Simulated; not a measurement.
# Two structures, one formula

The two ends of one reaction step of C2H8OSi, singlet (PBE0-D4/def2-TZVP).

A:

```xyz
12
angstrom
Si -0.1781 0.5099 0.0068
O 0.4993 1.3380 1.2704
C 1.2276 0.0909 -1.1335
H 1.7381 0.9960 -1.4696
H -1.1677 1.3851 -0.6932
C -1.0713 -1.0198 0.5950
H -0.0927 1.7131 1.9226
H 0.8664 -0.4440 -2.0157
H 1.9595 -0.5435 -0.6270
H -1.8850 -0.7692 1.2810
H -0.3881 -1.6974 1.1137
H -1.5081 -1.5592 -0.2504
```

B:

Si1  (-0.369, 0.100, -0.624)
O2  (0.409, 1.657, 0.941)
C3  (1.077, -0.220, -1.473)
H4  (1.241, 1.539, 0.453)
H5  (-1.329, 1.109, -1.123)
C6  (-1.063, -1.019, 0.693)
H7  (0.567, 1.304, 1.824)
H8  (1.359, 0.346, -2.354)
H9  (1.741, -1.037, -1.210)
H10  (-1.581, -0.455, 1.472)
H11  (-0.269, -1.613, 1.151)
H12  (-1.783, -1.713, 0.251)
(Å)

Program: an electronic-structure code. Basis: def2-TZVPP. Cores are frozen in the correlated methods. B3LYP uses VWN-RPA correlation.

Which structure is lower at CCSD(T), and by how much? (Judge from chemistry; the value comes from the calculation.)

The calculation gives: A, by 73.01 kcal/mol (electronic energy, against the other). By their contacts, A is C₂H₈OSi (C[SiH](C)O) and B is a complex of C₂H₆Si (C=[SiH]C) + H₂O.

All methods give the same order:

| method | E(B) − E(A) (kcal/mol) |
| --- | --- |
| SPW92 | 67.85 |
| PBE-D4 | 66.73 |
| BLYP-D4 | 66.65 |
| r2SCAN-D4 | 72.59 |
| B97M-V | 72.99 |
| PBE0-D4 | 71.71 |
| B3LYP-D4 | 70.99 |
| r2SCAN0-D4 | 75.20 |
| BHLYP-D4 | 76.36 |
| CAM-B3LYP-D4 | 74.05 |
| wB97X-V | 74.90 |
| wB97M-V | 72.05 |
| B2PLYP | 72.73 |
| PBE-QIDH | 75.25 |
| RPA on PBE | 72.05 |
| HF | 81.76 |
| MP2 | 73.68 |
| CCSD | 74.96 |
| CCSD(T) | 73.01 |

No T1 diagnostic of these runs exceeds 0.013.

For scale, one of the runs: CCSD(T)/def2-TZVPP, 247 basis functions, launched by `dft run in.yaml --threads 4 --pin off --events-out ev --progress --plain --max-ram 9574MiB`. Time: 3.1 min of wall clock on 4 CPU threads of an AMD EPYC; the host was shared. Peak host memory: 5.1 GiB.
